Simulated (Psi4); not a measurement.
The Psi4 input:
```
memory 2 GB

molecule {
0 2
C    -3.40177845    0.90672999   -0.37893972
O    -2.12115153    0.59172966    0.10534485
C    -1.78222557   -0.76143086   -0.06980004
C    -0.33836241   -0.96057827    0.37538620
O     0.52102439   -0.61830595   -0.68747809
C     1.86416185   -0.60137980   -0.38302005
C     2.31515922    0.76383615    0.33657603
O     3.55481704    0.69515998    0.71951132
H    -4.17595493    0.32714022    0.13946038
H    -3.47866538    0.71360167   -1.45561399
H    -3.55256777    1.96670747   -0.18796497
H    -2.44909425   -1.40112506    0.52971107
H    -1.87391914   -1.05043051   -1.12668542
H    -0.16562595   -2.00378920    0.67605209
H    -0.15060637   -0.30825395    1.24119231
H     2.41397724   -0.63595951   -1.32511826
H     2.17052871   -1.42648804    0.27032640
H     2.06991292    1.60052107   -0.34616327
H     1.61276782    0.78634306    1.20456465
}

set {
  basis sto-3g
  reference uhf
}

energy('ccsd(t)')
print_variables()
```

Q: Predict the coupled-cluster correlation energy (without the perturbative part) from Psi4 1.11 with CCSD(T)/STO-3G.

A: -0.4445 Eh

Q: Give the total energy at the level CCSD(T)/STO-3G.

A: -415.363281 Ha

Q: Give the nuclear repulsion energy at the level CCSD(T)/STO-3G.

A: 389.4063 Eh

Q: Predict the MP2 correlation energy from CCSD(T)/STO-3G.

A: -0.3386 Eh

Q: What is the computed SCF-reference <S^2> (CCSD(T)/STO-3G)?

A: 0.758

These values belong to the state on which the SCF converged, which isn't shown to be the lowest.
